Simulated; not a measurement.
Q: U IX, configuration [Hg] 6p4. All-electron calculation, Dirac Kohn-Sham, LB94 model potential, spin-unpolarised, spherical densities, finite nucleus; open shells fill j = l - 1/2 first; Fermi nuclear charge, rms radius 5.8571 fm. Program: a radial shooting solver on a logarithmic mesh with Libxc functionals. Some entries of the table are withheld. Estimate them.

orbital  occ.  eigenvalue (eV)  r(max) (bohr)
1s1/2       2        -116112.5            (1)
2s1/2       2        -21803.55        0.04852
2p1/2       2        -21067.75        0.03456
2p3/2       4        -17213.52        0.04353
3s1/2       2        -5600.331         0.1370
3p1/2       2        -5256.733         0.1267
3p3/2       4        -4369.578         0.1444
3d3/2       4        -3811.609         0.1111
3d5/2       6        -3631.369         0.1158
4s1/2       2        -1514.898         0.3051
4p1/2       2        -1358.903         0.3008
4p3/2       4        -1128.886         0.3355
4d3/2       4        -876.1305         0.3234
4d5/2       6        -833.6979         0.3334
4f5/2       6        -502.1376         0.2830
4f7/2       8        -490.9842         0.2875
5s1/2       2        -426.8426         0.6314
5p1/2       2        -365.6785         0.6489
5p3/2       4        -309.4768         0.7214
5d3/2       4        -218.4487         0.7778
5d5/2       6        -209.8974         0.8009
6s1/2       2        -152.2111          1.293
6p1/2       2        -131.6803            (2)
6p3/2       2        -118.5947            (3)

A: 
(1) 1s1/2 r(max) (bohr): 0.008124
(2) 6p1/2 r(max) (bohr): 1.383
(3) 6p3/2 r(max) (bohr): 1.533

Cost: the calculation behind this took 0.36 s of wall time on one thread (processor not recorded).
